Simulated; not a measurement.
H2Be, charge -1, doublet, at the geometry of the source list (a state made from the parent by changing its charge; the spin is typed, not shown lowest) (a gas-phase anion, which may not be bound at this level).

The input:
Input:
```yaml
crystal:
  periodic: [false, false, false]
  atoms:
    - {symbol: Be, position_ang: [0.00000000, 0.00000000, 0.00000000]}
    - {symbol: H, position_ang: [0.53390000, -0.70850000, 0.92260000]}
    - {symbol: H, position_ang: [-0.53390000, 0.70850000, -0.92260000]}
basis:
  gaussian:
    orbitals: 6-31G*
hamiltonian:
  xc: pbe0
total_charge: -1
magnetization: {spin_polarized: true, initial_magnetization: 1}
```

Q: What number of basis functions does PBE0/6-31G* give?

A: 19

Q: Give the <S^2> at the level PBE0/6-31G*.

A: 0.755

Q: Estimate the total energy that PBE0/6-31G* returns for this input.

A: -15.811101 Ha

A gas-phase anion may not be bound at this level; its values then depend on the basis.
